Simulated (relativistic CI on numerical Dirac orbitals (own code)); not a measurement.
# Calculated levels, Mc XXXVIII

Method of calculation: Dirac-Coulomb-Breit CI, separate exchange-only KLI orbitals for each configuration, model QED (radiative potential, 1s self-energy scaled to tabulated hydrogen-like ionisation energies up to Z = 110 and extrapolated), unscaled Slater integrals (own radial code, finite nucleus).

Configurations in the expansion (outside the closed core [Kr] 4d10 4f14): 5s2.5p6.5d10, 5s2.5p6.5d9.5f, 5s2.5p6.5d9.6s, 5s2.5p6.5d9.5g, 5s2.5p5.5d10.5f, 5s2.5p6.5d9.6p, 5s2.5p5.5d10.5g, 5s.5p6.5d10.5f, 5s2.5p6.5d9.6d. Double excitations out of closed p, d and f shells are left out; levels of such configurations are missing from the list, as are those of other unlisted configurations, and high levels can miss mixing partners.

| No. | Configuration | Term | J | E (Ry) | % | Next component (%) | jj configuration (%) |
| --- | --- | --- | --- | --- | --- | --- | --- |
| 1 | 5s2.5p6.5d10 | 1S | 0 | 0.0000 | 100 |  | closed (100) |
| 2 | 5s2.5p6.5d9.5f | 3P° | 0 | 15.4216 | 100 |  | 5d5/2^5 5f5/2 (100) |
| 3 | 5s2.5p6.5d9.5f | 3P° | 1 | 15.6433 | 72 | 28 3D° | 5d5/2^5 5f5/2 (94) |
| 4 | 5s2.5p6.5d9.5f | 3H° | 5 | 15.8830 | 55 | 41 1H° | 5d5/2^5 5f5/2 (100) |
| 5 | 5s2.5p6.5d9.5f | 3D° | 2 | 15.9290 | 53 | 25 3F° | 5d5/2^5 5f5/2 (98) |
| 6 | 5s2.5p6.5d9.5f | 3F° | 3 | 16.1045 | 57 | 18 3D° | 5d5/2^5 5f5/2 (97) |
| 7 | 5s2.5p6.5d9.5f | 3G° | 4 | 16.1396 | 50 | 25 1G° | 5d5/2^5 5f5/2 (100) |
| 8 | 5s2.5p6.5d9.5f | 3H° | 6 | 16.5723 | 100 |  | 5d5/2^5 5f7/2 (100) |
| 9 | 5s2.5p6.5d9.5f | 1D° | 2 | 16.6552 | 51 | 32 3P° | 5d5/2^5 5f7/2 (97) |
| 10 | 5s2.5p6.5d9.5f | 3F° | 4 | 16.8977 | 65 | 31 1G° | 5d5/2^5 5f7/2 (100) |
| 11 | 5s2.5p6.5d9.5f | 3G° | 5 | 17.0178 | 81 | 18 1H° | 5d5/2^5 5f7/2 (100) |
| 12 | 5s2.5p6.5d9.5f | 3D° | 3 | 17.0912 | 46 | 44 1F° | 5d5/2^5 5f7/2 (97) |
| 13 | 5s2.5p6.5d9.5f | 3D° | 1 | 17.6783 | 66 | 25 3P° | 5d5/2^5 5f7/2 (64) |
| 14 | 5s2.5p6.5d9.5f | 3H° | 4 | 19.0159 | 82 | 15 1G° | 5d3/2^3 5d5/2^6 5f5/2 (99) |
| 15 | 5s2.5p6.5d9.6s | 3D | 3 | 19.0766 | 100 |  | 5d5/2^5 6s (100) |
| 16 | 5s2.5p6.5d9.5f | 3F° | 2 | 19.1523 | 48 | 41 1D° | 5d3/2^3 5d5/2^6 5f5/2 (98) |
| 17 | 5s2.5p6.5d9.6s | 1D | 2 | 19.2007 | 57 | 43 3D | 5d5/2^5 6s (100) |
| 18 | 5s2.5p6.5d9.5f | 3G° | 3 | 19.4922 | 70 | 25 1F° | 5d3/2^3 5d5/2^6 5f5/2 (99) |
| 19 | 5s2.5p6.5d9.5f | 3D° | 2 | 19.7525 | 43 | 42 3P° | 5d3/2^3 5d5/2^6 5f7/2 (97) |
| 20 | 5s2.5p6.5d9.5f | 3H° | 5 | 19.9578 | 44 | 42 1H° | 5d3/2^3 5d5/2^6 5f7/2 (100) |
| 21 | 5s2.5p6.5d9.5f | 3F° | 3 | 20.1405 | 39 | 35 3D° | 5d3/2^3 5d5/2^6 5f7/2 (99) |
| 22 | 5s2.5p6.5d9.5f | 3G° | 4 | 20.1898 | 47 | 29 1G° | 5d3/2^3 5d5/2^6 5f7/2 (99) |
| 23 | 5s2.5p6.5d9.5f | 1P° | 1 | 21.8514 | 90 | 7 3D° | 5d3/2^3 5d5/2^6 5f5/2 (69) |
| 24 | 5s2.5p6.5d9.6s | 3D | 1 | 22.2961 | 100 |  | 5d3/2^3 5d5/2^6 6s (100) |
| 25 | 5s2.5p6.5d9.6s | 3D | 2 | 22.3744 | 57 | 43 1D | 5d3/2^3 5d5/2^6 6s (100) |
| 26 | 5s2.5p6.5d9.6p | 3P° | 2 | 23.3010 | 50 | 34 3D° | 5d5/2^5 6p1/2 (100) |
| 27 | 5s2.5p6.5d9.6p | 3F° | 3 | 23.3591 | 45 | 33 1F° | 5d5/2^5 6p1/2 (100) |
| 28 | 5s2.5p6.5d9.6p | 3F° | 2 | 26.5204 | 76 | 19 1D° | 5d3/2^3 5d5/2^6 6p1/2 (100) |
| 29 | 5s2.5p6.5d9.6p | 3D° | 1 | 26.7631 | 49 | 32 1P° | 5d3/2^3 5d5/2^6 6p1/2 (99) |
| 30 | 5s2.5p6.5d9.6p | 3F° | 4 | 31.8590 | 100 |  | 5d5/2^5 6p3/2 (100) |
| 31 | 5s2.5p6.5d9.6p | 1D° | 2 | 31.9453 | 47 | 41 3P° | 5d5/2^5 6p3/2 (100) |
| 32 | 5s2.5p6.5d9.6p | 1P° | 1 | 31.9628 | 59 | 33 3P° | 5d5/2^5 6p3/2 (100) |
| 33 | 5s2.5p5.5d10.5f | 3D | 1 | 32.0023 | 60 | 40 5s2.5p6.5d9.5g 3D | 5p3/2^3 5f5/2 (60) |
| 34 | 5s2.5p6.5d9.6p | 3D° | 3 | 32.0749 | 71 | 27 1F° | 5d5/2^5 6p3/2 (100) |
| 35 | 5s2.5p5.5d10.5f | 3D | 2 | 32.4394 | 41 | 33 5s2.5p6.5d9.5g 3D | 5p3/2^3 5f5/2 (49) |
| 36 | 5s2.5p5.5d10.5f | 3F | 3 | 32.9548 | 38 | 21 5s2.5p6.5d9.5g 3F | 5p3/2^3 5f5/2 (52) |
| 37 | 5s2.5p5.5d10.5f | 3G | 4 | 33.0025 | 46 | 27 1G | 5p3/2^3 5f5/2 (79) |
| 38 | 5s2.5p5.5d10.5f | 1F | 3 | 33.2415 | 31 | 27 5s2.5p6.5d9.5g 1F | 5d5/2^5 5g9/2 (47) |
| 39 | 5s2.5p5.5d10.5f | 3G | 5 | 33.4357 | 57 | 35 5s2.5p6.5d9.5g 3G | 5p3/2^3 5f7/2 (57) |
| 40 | 5s2.5p6.5d9.5g | 3I | 6 | 33.6716 | 54 | 44 1I | 5d5/2^5 5g7/2 (100) |
| 41 | 5s2.5p6.5d9.5g | 3I | 7 | 33.7005 | 100 |  | 5d5/2^5 5g9/2 (100) |
| 42 | 5s2.5p6.5d9.5g | 3F | 4 | 33.7608 | 34 | 23 5s2.5p5.5d10.5f 1G | 5d5/2^5 5g9/2 (52) |
| 43 | 5s2.5p6.5d9.5g | 1H | 5 | 33.9766 | 44 | 39 3H | 5d5/2^5 5g7/2 (92) |
| 44 | 5s2.5p6.5d9.5g | 3H | 6 | 34.1162 | 82 | 15 1I | 5d5/2^5 5g9/2 (100) |
| 45 | 5s2.5p6.5d9.5g | 1G | 4 | 34.1774 | 31 | 30 3G | 5d5/2^5 5g7/2 (78) |
| 46 | 5s2.5p6.5d9.5g | 3D | 2 | 34.1891 | 35 | 32 5s2.5p5.5d10.5f 3F | 5p3/2^3 5f5/2 (43) |
| 47 | 5s2.5p6.5d9.5g | 3D | 1 | 34.2332 | 60 | 40 5s2.5p5.5d10.5f 3D | 5d5/2^5 5g7/2 (60) |
| 48 | 5s2.5p6.5d9.5g | 3G | 3 | 34.2403 | 30 | 26 3F | 5d5/2^5 5g7/2 (68) |
| 49 | 5s2.5p6.5d9.5g | 3F | 2 | 34.2985 | 65 | 16 1D | 5d5/2^5 5g7/2 (62) |
| 50 | 5s2.5p5.5d10.5f | 3G | 5 | 34.4617 | 42 | 38 5s2.5p6.5d9.5g 3G | 5d5/2^5 5g9/2 (55) |
| 51 | 5s2.5p5.5d10.5f | 3F | 4 | 34.6791 | 45 | 19 5s2.5p6.5d9.5g 3F | 5p3/2^3 5f7/2 (61) |
| 52 | 5s2.5p5.5d10.5f | 1F | 3 | 34.7060 | 24 | 24 3D | 5p3/2^3 5f7/2 (57) |
| 53 | 5s2.5p5.5d10.5f | 1D | 2 | 34.7265 | 38 | 21 3D | 5p3/2^3 5f7/2 (64) |
| 54 | 5s2.5p6.5d9.6p | 3P° | 0 | 34.9435 | 100 |  | 5d3/2^3 5d5/2^6 6p3/2 (100) |
| 55 | 5s2.5p6.5d9.6p | 3P° | 1 | 35.1346 | 49 | 43 3D° | 5d3/2^3 5d5/2^6 6p3/2 (100) |
| 56 | 5s2.5p6.5d9.6p | 3F° | 3 | 35.1420 | 53 | 40 1F° | 5d3/2^3 5d5/2^6 6p3/2 (100) |
| 57 | 5s2.5p6.5d9.6p | 3D° | 2 | 35.2652 | 54 | 21 1D° | 5d3/2^3 5d5/2^6 6p3/2 (100) |
| 58 | 5s2.5p6.5d9.5g | 3I | 5 | 36.8385 | 83 | 11 1H | 5d3/2^3 5d5/2^6 5g7/2 (98) |
| 59 | 5s2.5p6.5d9.5g | 3D | 3 | 36.8503 | 59 | 22 1F | 5d3/2^3 5d5/2^6 5g9/2 (86) |
| 60 | 5s2.5p6.5d9.5g | 3I | 6 | 37.0470 | 43 | 41 1I | 5d3/2^3 5d5/2^6 5g9/2 (100) |
| 61 | 5s2.5p6.5d9.5g | 3G | 3 | 37.0581 | 53 | 25 3F | 5d3/2^3 5d5/2^6 5g7/2 (88) |
| 62 | 5s2.5p6.5d9.5g | 3H | 4 | 37.2303 | 43 | 38 3G | 5d3/2^3 5d5/2^6 5g9/2 (63) |
| 63 | 5s2.5p6.5d9.5g | 1G | 4 | 37.2934 | 43 | 28 3H | 5d3/2^3 5d5/2^6 5g7/2 (63) |
| 64 | 5s2.5p6.5d9.5g | 3H | 5 | 37.3427 | 41 | 31 1H | 5d3/2^3 5d5/2^6 5g9/2 (98) |
| 65 | 5s2.5p6.5d9.5g | 1D | 2 | 37.5318 | 57 | 24 3F | 5d3/2^3 5d5/2^6 5g7/2 (94) |
| 66 | 5s2.5p6.5d9.6d | 3P | 1 | 38.0486 | 47 | 40 3S | 5d5/2^5 6d3/2 (99) |
| 67 | 5s2.5p6.5d9.6d | 3G | 4 | 38.1863 | 51 | 41 1G | 5d5/2^5 6d3/2 (100) |
| 68 | 5s2.5p6.5d9.6d | 3D | 2 | 38.2516 | 50 | 28 3P | 5d5/2^5 6d3/2 (100) |
| 69 | 5s2.5p6.5d9.6d | 3F | 3 | 38.3312 | 49 | 22 1F | 5d5/2^5 6d3/2 (100) |
| 70 | 5s2.5p6.5d9.6d | 1P | 1 | 39.4979 | 55 | 25 3S | 5d5/2^5 6d5/2 (99) |

Energies count from the lowest computed level; ° marks odd parity. Filled j subshells are mostly left out of the jj labels.

The mean weight of the leading LS term, summed over parents, in these 70 levels is 58 %, and that of the leading jj configuration (from the same eigenvectors) 88 %, so jj coupling describes them better and the LS labels are nominal.

At this charge energies of transitions that change n are usually good to better than 1 %, and those within a shell (Δn = 0) to a few per cent.

LS names give the leading component of a level, which can be under half, so a name can repeat, a term be missing and a line seem to break the LS rules.

Time and hardware: the calculation behind this took 1.1 s of wall time on one thread of Intel Xeon Platinum 8375C (Ice Lake). The host was shared, so the time is rough.
